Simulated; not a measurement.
Values are calculated unless marked as measured or tabulated.
The francium ion Fr+, [Rn]. Level of theory: non-relativistic Kohn-Sham, PBE, spin-polarised, spherical densities, point nucleus (a radial shooting solver on a logarithmic mesh with Libxc functionals). Every spin shell is full or empty, so the densities are truly spherical. Functionals are evaluated on that one density, not self-consistently. Rank these exchange functionals by their error against the exact value of the orbitals, and give that value: LDA, B88, PBEsol, revPBE, RPBE, AM05, SOGGA, G96, revTPSS, SCAN, r2SCAN, Tao-Mo.

Answer. Exact: -394.255 hartree. From best to worst, with 100 (|E| - |E exact|)/|E exact| (equal figures are ties): SCAN +0.01, B88 +0.02, r2SCAN -0.23, RPBE -0.27, revPBE -0.30, G96 +0.43, Tao-Mo -0.87, revTPSS -0.94, PBEsol -1.78, SOGGA -1.79, AM05 -3.53, LDA -3.71.

Cost: the calculation behind this took 0.34 s of wall time on one thread (processor not recorded).
